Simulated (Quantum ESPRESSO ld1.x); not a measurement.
Results of a calculation; reference values are marked as such.
Q: Cf46+, configuration [Kr] 4d10 4f6. Code: ld1.x of Quantum ESPRESSO 7.5. Model: scalar-relativistic Kohn-Sham, revPBE, spin-unpolarised, spherical densities, point nucleus. Some entries of the table are withheld. Estimate them.

orbital,occ.,eigenvalue (eV),<r> (bohr),<1/r> (bohr^-1)
1s,2,-137851,0.01236,139.0
2s,2,-28033.8,0.05188,32.76
2p,6,-23067.7,0.04934,26.21
3s,2,-8672.36,0.1336,12.04
3p,6,-7310.62,0.1392,10.23
3d,10,-6264.22,(1),9.407
4s,2,-3588.71,0.2782,5.490
4p,6,-3120.02,0.2980,4.800
4d,10,-2710.54,0.3009,4.407
4f,6,-2323.17,(2),4.125
5s,0,-1921.74,0.5004,2.958
5p,0,-1727.20,0.5361,2.661

A: 
(1) 3d <r> (bohr): 0.1269
(2) 4f <r> (bohr): 0.2803

The calculation behind this took 0.81 s of wall time on one thread of Intel Xeon at 2.6 GHz. The host was shared with other jobs, which can slow a run.
